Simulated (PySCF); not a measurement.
Be(OMe)(SiH3), CH6BeOSi, SMILES [SiH3][Be][O]C (CAM-B3LYP/def2-SVP optimised geometry):

```
10

Be     0.220    -0.109     0.000
O     -1.168    -0.110     0.001
C     -2.549    -0.116     0.003
H     -2.945    -0.083    -1.026
H     -2.939    -1.026     0.489
H     -2.945     0.757     0.548
Si     2.377    -0.109     0.000
H      2.945     1.183     0.493
H      2.946    -0.329    -1.365
H      2.945    -1.183     0.872
```

Level of theory: PySCF with CAM-B3LYP/def2-TZVP.

Task: What are the frontier orbital energies and the dipole moment?

Result: HOMO-2 -10.04 eV, HOMO-1 -10.04 eV, HOMO -9.18 eV, LUMO 0.61 eV, LUMO+1 0.74 eV; dipole moment 2.38 D.

On the same geometry PBE/def2-TZVP (PySCF) gives HOMO-2 -7.09 eV, HOMO-1 -7.09 eV, HOMO -6.71 eV, LUMO -1.07 eV, LUMO+1 -1.07 eV; dipole moment 2.39 D.

Meta-Löwdin charges at CAM-B3LYP/def2-TZVP: Be1 1.17, O2 -0.97, C3 -0.08, H4 0.11, H5 0.11, H6 0.11, Si7 -0.19, H8 -0.08, H9 -0.08, H10 -0.08.
